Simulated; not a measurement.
Q: Coulomb parameter of the 5f shell of the californium ion Cf2+ in the model configuration [Rn] 5f9 7p1, as a second difference U = [E(n + 0.25) + E(n - 0.25) - 2 E(n)] / (0.25)^2 with all orbitals relaxed. "Bare": the charge of the atom changes with n. "Screened": the 7p shell takes up the change at fixed total charge, which measures U(5f,5f) + U(7p,7p) - 2 U(5f,7p). Method: Dirac Kohn-Sham, PBE, spin-unpolarised, spherical densities, point nucleus; open shells are shared between the two j in proportion to 2j + 1; computed with a radial shooting solver on a logarithmic mesh with Libxc functionals. Estimate both.

A: U(bare) = 14.253 eV, U(screened by 7p) = 5.640 eV.

Time and hardware: 5 timed runs behind this took 0.22 to 0.24 s of wall time each (median 0.24 s), on one thread (processor not recorded).
